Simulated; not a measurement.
Starting geometry of a relaxation: [CH5]−, start shape: trigonal bipyramidal.

```xyz
6

C      0.0000     0.0000     0.0000
H      0.0000     0.0000     1.0991
H      0.0000     0.0000    -1.0991
H      1.0991     0.0000     0.0000
H     -0.5496     0.9519     0.0000
H     -0.5496    -0.9519     0.0000
```
Charge -1, spin multiplicity 1.

Does this structure survive relaxation with frozen-core CCSD(T)/def2-TZVPD, restricted, and what comes out?

After 6 energy evaluations the energy has fallen by 59.3 kcal/mol and it ends as a complex of CH3 + H + H (closest contact C1···H3 1.7 Å, total charge -1). Against the intended bonding: No longer counted as bonds: C1–H2 (1.10 → 1.67 Å), C1–H3 (1.10 → 1.67 Å). The end point (D3h): first-order saddle, 1448i cm⁻¹. The lowest imaginary mode moves mainly H2, H3. The symmetry of the start probably held the run here.
Followed downhill from there, the structure relaxes by a further 43.9 kcal/mol and now it ends as a complex of CH4 + H (closest contact H3···H5 2.9 Å, total charge -1). Newly counted as bonds: C1–H2 (1.67 → 1.10 Å). The end point (C3v): saddle of order 2, 106i, 106i cm⁻¹. The lowest imaginary mode moves mainly H6, H5, H3, H2.
Pushed off the saddle, the structure relaxes by a further 2.73 kcal/mol and now the bonds are those of the previous point, in a shape that is tetrahedral (now against before: another conformation or arrangement). The end point (C3v): minimum.

Final geometry:
```xyz
6

C     -0.1538     0.0026     0.3972
H      0.6774     0.1776     1.0916
H      0.8822     0.1092    -2.5630
H      0.2117     0.0403    -0.6472
H     -0.9184     0.7736     0.5545
H     -0.5916    -0.9816     0.6057
```

Which piece holds the charge is not read from the run. At the first point: The T1 diagnostic is 0.025, a warning sign for a single-reference method. Bonds are judged by distance (1.2 times the sum of covalent radii, 1.32 for bridging hydrogen, 1.5 where pieces are held stiffly; atoms across a flat four-ring of two O, N, S or halogen bridges, and doubly bridged s-block atoms, are not joined).
